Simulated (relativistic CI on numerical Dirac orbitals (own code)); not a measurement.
## One change at a time: Hs XII

Base calculation: Dirac-Coulomb-Breit CI, separate exchange-only KLI orbitals for each configuration, a model potential for QED, unscaled Slater integrals.

Configuration list (outside the closed core [Xe] 4f14): 5d10 5f11 6s2 6p6, 5d10 5f13 6s2 6p4, 5d10 5f12 6s2 6p5, 5d10 5f13 6s 6p5, 5d10 5f13 6p6, 5d10 5f12 6s 6p6, 5d10 5f12 6s2 6p4 7s, 5d10 5f10 6s2 6p6 6d, 5d10 5f11 6s 6p6 6d, 5d10 5f12 6s 6p5 7s, 5d9 5f12 6s2 6p6, 5d10 5f9 6s2 6p6 7s2, 5d10 5f12 6p6 7s, 5d8 5f13 6s2 6p6, 5d9 5f13 6s 6p6. Levels of other configurations are missing.

The lowest level and the first level of each name with at least 55 % of one term (blank where a level has no safe partner in the second run):

```tsv
Level	Base (cm⁻¹)	Shift (cm⁻¹)
5d10 5f13 6s2 6p4 2G°_9/2	0.0	0.0
5d10 5f13 6s2 6p4 4G°_11/2	765.5	+35.2
5d10 5f13 6s2 6p4 2D°_3/2	5749.6	-19.5
5d10 5f13 6s2 6p4 4D°_1/2	42541.0	+1080.4
5d10 5f12 6s2 6p5 4H°_13/2	111889.2	-2845.9
5d10 5f12 6s2 6p5 4I°_15/2	113781.7	-2813.4
5d10 5f12 6s2 6p5 4I°_13/2	153867.2	-1814.7
5d10 5f12 6s2 6p5 2I°_13/2	174237.3	-1712.1
5d10 5f12 6s2 6p5 2I°_11/2	175804.8	-1699.8
5d10 5f12 6s2 6p5 2K°_15/2	190948.9	-1733.6
5d10 5f12 6s2 6p5 4G°_5/2	196208.4	-746.1
5d10 5f12 6s2 6p5 2H°_9/2	200343.0	-1753.9
5d10 5f11 6s2 6p6 4I°_15/2	242621.6	-6143.2
```

At this charge transitions that keep the count of f electrons are usually good to a few per cent. Levels and lines within the n = 5 or 6 shells can be off by up to 10 % or somewhat more, and those that change n by about 2 %, since core polarisation is missing. Levels that differ in their count of f electrons can be misplaced by several ten thousand cm⁻¹, since the correlation energy of f electrons is missing or only estimated; rates across such gaps can be off by orders of magnitude. The computed lowest level isn't the tabulated ground level, which NIST ASD gives as 5f11 4I°15/2; for such ions that label comes from theory and may be the wrong one.

**Question.** One thing was changed in a second run, which moved the levels as shown. Which?
A. configuration mixing switched off
B. Breit term removed
C. QED terms removed
D. valence Slater integrals scaled by 0.9

**Answer.** B. Breit term removed. The Breit term mainly narrows fine-structure intervals, so removing it widens them.

LS names give the leading component of a level, which can be under half, so a name can repeat, a term be missing and a line seem to break the LS rules.

Of two timed runs behind this, the shorter took 1.9 s of wall time and the longer 2.1 s, on one thread (processor not recorded).
